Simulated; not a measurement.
Which is lower?

The two ends of one reaction step of C₃H₁₁FSi, singlet (PBE0-D4/def2-TZVP).

A:

```tsv
atom	x (Å)	y (Å)	z (Å)
Si1	0.3482	-0.3853	-0.6456
C2	-1.3870	1.5478	2.6360
C3	-0.2073	-2.0427	-1.2711
C4	1.7081	0.3524	-1.6720
H5	-0.8037	0.5511	-0.5546
H6	-0.5479	0.8607	2.5338
F7	0.9026	-0.5777	0.8538
H8	-1.1964	2.4442	2.0459
H9	-2.2964	1.0666	2.2759
H10	-1.5127	1.8230	3.6831
H11	-0.9758	-2.4677	-0.6213
H12	-0.6296	-1.9498	-2.2757
H13	0.6275	-2.7464	-1.3185
H14	2.5699	-0.3176	-1.7251
H15	1.3593	0.5372	-2.6919
H16	2.0410	1.3046	-1.2527
```

B:

Si1  (-0.402, 0.332, -0.599)
C2  (-0.418, 0.898, 1.196)
C3  (-0.284, -1.533, -0.684)
C4  (1.026, 1.137, -1.500)
H5  (-1.684, 0.772, -1.223)
H6  (-0.168, -0.998, 2.462)
F7  (-0.012, -1.838, 2.816)
H8  (-0.530, 1.982, 1.271)
H9  (-1.261, 0.461, 1.743)
H10  (0.527, 0.650, 1.695)
H11  (-1.126, -2.010, -0.177)
H12  (-0.281, -1.874, -1.722)
H13  (0.633, -1.893, -0.209)
H14  (1.982, 0.842, -1.058)
H15  (1.040, 0.843, -2.552)
H16  (0.958, 2.227, -1.458)
(Å)

Basis: def2-TZVPP; cores frozen in the correlated methods. B3LYP uses VWN-RPA correlation.

Which structure is lower at CCSD(T), and by how much? (Judge from chemistry; the value comes from the calculation.)

By the calculation: A, by 34.59 kcal/mol (electronic energy, against the other). By their contacts, A is a complex of C₂H₇FSi (C[SiH](C)F) + CH₄ and B is a complex of C₃H₁₀Si (C[SiH](C)C) + HF.

All methods give the same order:

```
      method  E(B) − E(A) (kcal/mol)
       SPW92                   30.52
      PBE-D4                   32.26
     BLYP-D4                   35.71
   r2SCAN-D4                   35.58
      B97M-V                   37.45
     PBE0-D4                   32.98
    B3LYP-D4                   36.24
  r2SCAN0-D4                   35.40
    BHLYP-D4                   37.72
CAM-B3LYP-D4                   37.08
     wB97X-V                   35.42
     wB97M-V                   35.10
      B2PLYP                   37.04
    PBE-QIDH                   34.26
  RPA on PBE                   34.99
          HF                   42.17
         MP2                   34.33
        CCSD                   35.58
     CCSD(T)                   34.59
```

The T1 diagnostic stays at or below 0.010.

For scale, one of the runs: CCSD(T)/def2-TZVPP, 320 basis functions, launched by `dft run in.yaml --threads 8 --pin off --events-out ev --progress --plain --max-ram 19148MiB`. The run took 5.1 min on 8 CPU threads of an Intel Xeon (shared host), with 13 GiB of host memory at its peak.
